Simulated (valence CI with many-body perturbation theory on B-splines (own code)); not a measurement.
# Sensitivity of CI+MBPT for At XLVI

Calculated by valence CI with perturbative core correlation (CI+MBPT): four valence electrons over a frozen Dirac-Fock core [Kr], radial functions for each j: 6 s, 6 p, 5 d, 5 f, 1 g, with the one-electron correlation potential Σ1 (screened to all orders), the two-electron term Σ2, the three-electron term Σ3, Breit, model QED; selected single and double excitations, second order for the rest, scaled by the run's own slope (own B-spline code, finite nucleus).

No measured spectrum was set against this ion. As an estimate, large intervals hold to a few tenths of a per cent, small ones and those within an open d or f shell to about a per cent. Only levels of the ground parity were solved; by the run's estimate the other parity begins above the list, which can be wrong where configurations are misplaced.

The reference run has the lowest level (4d3/2^4) J=0 and an ionisation energy of 2374.68 eV. Its largest variational space holds 8779 state functions.

Levels are named by their leading jj configuration (3d3/2^4 stands for four electrons in 3d with j = 3/2), which in mixed levels can hold well under half, so a name can repeat and another be missing. Letters in brackets count levels of one name in rising energy.

Changed runs:
A. lowest core n in screening and Σ2 2 → 3
B. correlating orbitals by l 3 3 3 3 1 → 3 6 1 3 2; QED terms on → off
C. selection threshold (hartree) 2e-08 → 1e-06
D. cutoff of virtual states (hartree) 14450 → 133.39 (bad on purpose)

Excitation energies of the reference run in cm⁻¹, and shifts in cm⁻¹:

| Level | Reference | A | B | C | D |
| --- | --- | --- | --- | --- | --- |
| (4d3/2^3 4d5/2) J=1 | 273206 | +18 | -791 | -1.1 | -222 |
| (4d3/2^3 4d5/2) J=4 | 322484 | +22 | -819 | -6.7 | -174 |
| (4d3/2^3 4d5/2) J=2 | 331840 | +17 | -832 | -6.4 | -195 |
| (4d3/2^3 4d5/2) J=3 | 343969 | +21 | -827 | -7.4 | -172 |
| (4d3/2^2 4d5/2^2) J=0 [a] | 580811 | +16 | -1578 | +0.3 | -444 |
| (4d3/2^2 4d5/2^2) J=2 [a] | 581558 | +24 | -1570 | -4.0 | -424 |
| (4d3/2^2 4d5/2^2) J=4 [a] | 594546 | +33 | -1609 | -3.8 | -410 |
| (4d3/2^2 4d5/2^2) J=3 [a] | 599198 | +33 | -1603 | +0.4 | -408 |
| (4d3/2^2 4d5/2^2) J=5 | 617010 | +39 | -1618 | -6.6 | -375 |
| (4d3/2^2 4d5/2^2) J=6 | 631162 | +42 | -1638 | -1.8 | -355 |
| (4d3/2^2 4d5/2^2) J=1 | 633044 | +18 | -1613 | +1.4 | -411 |
| (4d3/2^2 4d5/2^2) J=3 [b] | 645316 | +24 | -1609 | +2.7 | -378 |
| Ionisation energy (eV) | 2374.68 | +0.0071 | -0.15 | +4e-05 | -0.52 |

Timing: 5 timed runs behind this took 21 to 33 s of wall time each (median 31 s), on one thread of Arm Neoverse V2. The hosts were shared, so the times are rough.
